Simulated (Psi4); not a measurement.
HLiO, charge +1, doublet, at a GFN2-xTB geometry (such geometries of metal compounds can be far from the true shape) (a state made from the parent by changing its charge; the spin is typed, not shown lowest).

Input for Psi4:
```
memory 2 GB

molecule mol {
1 2
  Li   -0.000000   -0.000000   -1.424943
  O     0.000000    0.000000    0.366629
  H     0.000000    0.000000    1.341793
}

set basis pcseg-1
set reference uks

energy('b3lyp')
print_variables()
```

### Question
What does this run give for the total energy, nuclear repulsion energy, number of basis functions, <S^2>?

### Answer

- total energy: -83.0424 Eh
- nuclear repulsion energy: 12.0039 Eh
- number of basis functions: 28
- <S^2>: 0.752

These values belong to the state on which the SCF converged, which isn't shown to be the lowest.
